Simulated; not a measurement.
Ac IV, 86 electrons, occupied as [Rn] (the NIST ground configuration).

Method: scalar-relativistic Kohn-Sham, LDA (Slater exchange, Perdew-Wang correlation), spin-polarised, spherical densities, finite nucleus; Fermi nuclear charge, rms radius 5.6697 fm; computed with a radial shooting solver on a logarithmic mesh with Libxc functionals.

Energy parts (hartree):
total: -25677.1651
kinetic: 29765.0905
electron-nucleus: -64574.5369
Hartree: 9563.3805
exchange-correlation: -431.0993

Orbitals (lengths in bohr, moments of r in powers of bohr; <r^-3> diverges for s and p1/2; r(max) is where P^2 peaks):
| orbital | occ. | eigenvalue (hartree) | r(max) | <r^4> | <r^-3> |
|---|---|---|---|---|---|
| 1s | 2 | -3929.665 | 0.008625 | 2.339e-07 | - |
| 2s | 2 | -726.2591 | 0.05084 | 0.00003254 | - |
| 2p | 6 | -610.6650 | 0.04304 | 0.00002866 | 41270 |
| 3s | 2 | -181.7174 | 0.1436 | 0.001152 | - |
| 3p | 6 | -149.3286 | 0.1455 | 0.001341 | 9878 |
| 3d | 10 | -119.6391 | 0.1187 | 0.001032 | 1131 |
| 4s | 2 | -45.72831 | 0.3205 | 0.02381 | - |
| 4p | 6 | -35.12612 | 0.3410 | 0.03263 | 2550 |
| 4d | 10 | -23.93205 | 0.3447 | 0.04167 | 263.9 |
| 4f | 14 | -11.88003 | 0.3016 | 0.05185 | 57.72 |
| 5s | 2 | -10.46034 | 0.6735 | 0.4568 | - |
| 5p | 6 | -7.24693 | 0.7481 | 0.7581 | 575.4 |
| 5d | 10 | -3.75629 | 0.8571 | 1.681 | 46.85 |
| 6s | 2 | -2.29484 | 1.457 | 11.19 | - |
| 6p | 6 | -1.52383 | 1.733 | 24.68 | 94.92 |

The highest occupied level is 6p at -41.465 eV. For comparison, the ionisation energy in NIST's Atomic Spectra Database is 45 eV (semi-empirical). In exact Kohn-Sham theory the highest level is minus the ionisation energy, but local and semilocal functionals leave it too shallow, through self-interaction and a potential that decays too fast; potentials with the right tail come closer. Summed over all electrons, <r^2> = 52.01 bohr^2, which gives a Langevin (diamagnetic) susceptibility term of -41.2 x 10^-6 cm^3/mol.

Beside tabulated values, note that scalar-relativistic runs lack spin-orbit coupling.

The run behind this took 0.31 s of wall time on one thread (processor not recorded).
